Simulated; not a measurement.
Species: GaF$_{2}$, charge 0, doublet. GaF2 (SMILES [F][Ga][F], doublet).
B3LYP-D3(BJ)/def2-TZVP minimum from the program:
```
Ga
F 1 1.7703
F 1 1.7703 2 117.20
```
Charge 0, spin multiplicity 2.

Atomisation energy term by term, kcal/mol (programs: the program). Open shells are spin-unrestricted; no spin-orbit coupling. Correlated methods leave the cores frozen (noble-gas shells, and filled d and f shells in the p block). No relativity. CBS(X,Y): correlation extrapolated as X^-3, Hartree-Fock from the larger set (Q,5: extrapolated as (X+1)exp(-9√X)). A bracket is a step between two methods taken in the basis named. Where a partner has so few electrons that a lower coupled-cluster level is exact, that level stands in. The spin of F2Ga ([F][Ga][F], doublet) was assumed, and the state is the lowest solution found for it.

```tsv
term	basis	kcal/mol
Hartree-Fock	CBS(cc-pVQZ,cc-pV5Z)	147.61
CCSD correlation	CBS(cc-pVQZ,cc-pV5Z)	66.78
(T)	CBS(cc-pVQZ,cc-pV5Z)	7.14
CCSDT(Q) - CCSD(T)	cc-pVTZ	0.15
minus zero-point energy	B3LYP-D3(BJ)/def2-TZVP, harmonic	-2.07
sum: D0		219.6
```

The step beyond CCSD(T) by other levels: CCSDT(Q) in cc-pVDZ 0.76 kcal/mol.
